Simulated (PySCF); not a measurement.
Al2(mu-F)2(F)4 (Al₂F₆), SMILES [F][Al]([F])[F].[F][Al]([F])[F] (of the two monomers; the molecule is their bridged dimer), neutral, multiplicity 1.

The structure is a stationary point at B3LYP-D3(BJ)/def2-SVP. The isomer is the one that the SMILES or the coordinates give; other isomers of the formula were not compared.

Vertical ionisation energy (IE) and electron affinity (EA) in eV. Rows of orbital energies are one-electron estimates. Where ΔSCF, EOM or ADC give a negative EA the extra electron is unbound and the value depends on the basis.

| level | IE | EA |
|---|---|---|
| −ε(HOMO), −ε(LUMO), ωB97X/def2-TZVP (PySCF) | ? | ? |
| −ε(HOMO), −ε(LUMO), PBE/def2-TZVP (PySCF) | 9.86 | 2.28 |

Problem. Some entries are withheld; supply them. (An estimate is asked for; the answer gives what the named calculation found.)

Solution. 
- −ε(HOMO), −ε(LUMO), ωB97X/def2-TZVP (PySCF), IE: 14.55
- −ε(HOMO), −ε(LUMO), ωB97X/def2-TZVP (PySCF), EA: -0.72
